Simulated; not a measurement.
Problem. At, configuration [Xe] 4f13 5d10 6s2 6p6 (not the ground configuration). All-electron calculation, Dirac Kohn-Sham, PBE, spin-unpolarised, spherical densities, finite nucleus; open shells fill j = l - 1/2 first; Fermi nuclear charge, rms radius 5.5391 fm. Program: a radial shooting solver on a logarithmic mesh with Libxc functionals. Some entries of the table are withheld. Estimate them.

| orbital | occ. | eigenvalue (eV) | <1/r> (bohr^-1) | r(max) (bohr) |
|---|---|---|---|---|
| 1s1/2 | 2 | -95693.37 | 107.1 | 0.009301 |
| 2s1/2 | 2 | -17353.14 | 26.67 | (1) |
| 2p1/2 | 2 | -16697.36 | 26.63 | (2) |
| 2p3/2 | 4 | -14098.03 | 20.80 | (3) |
| 3s1/2 | 2 | -4253.905 | 9.766 | (4) |
| 3p1/2 | 2 | -3954.879 | 9.680 | 0.1428 |
| 3p3/2 | 4 | -3368.918 | 8.149 | 0.1590 |
| 3d3/2 | 4 | -2878.849 | 8.050 | 0.1231 |
| 3d5/2 | 6 | -2755.662 | 7.718 | 0.1275 |
| 4s1/2 | 2 | -1018.122 | (5) | 0.3436 |
| 4p1/2 | 2 | -886.5090 | 4.068 | 0.3404 |
| 4p3/2 | 4 | -739.0171 | 3.541 | 0.3726 |
| 4d3/2 | 4 | (6) | 3.353 | 0.3622 |
| 4d5/2 | 6 | (7) | 3.237 | 0.3718 |
| 4f5/2 | 6 | -218.6881 | 2.936 | 0.3233 |
| 4f7/2 | 7 | -212.0230 | 2.893 | 0.3276 |
| 5s1/2 | 2 | -196.4112 | 1.796 | 0.7312 |
| 5p1/2 | 2 | -148.6188 | 1.682 | 0.7597 |
| 5p3/2 | 4 | -117.5008 | 1.488 | 0.8318 |
| 5d3/2 | 4 | -48.5416 | 1.240 | 0.9293 |
| 5d5/2 | 6 | -44.2765 | 1.197 | 0.9554 |
| 6s1/2 | 2 | -21.3056 | 0.6907 | 1.670 |
| 6p1/2 | 2 | -10.2039 | 0.5733 | 1.905 |
| 6p3/2 | 4 | -6.7960 | 0.4902 | 2.159 |

Solution. 
(1) 2s1/2 r(max) (bohr): 0.05456
(2) 2p1/2 r(max) (bohr): 0.03965
(3) 2p3/2 r(max) (bohr): 0.04771
(4) 3s1/2 r(max) (bohr): 0.1536
(5) 4s1/2 <1/r> (bohr^-1): 4.175
(6) 4d3/2 eigenvalue (eV): -524.9110
(7) 4d5/2 eigenvalue (eV): -497.2688

Cost: the calculation behind this took 0.21 s (wall time) on one thread (processor not recorded).
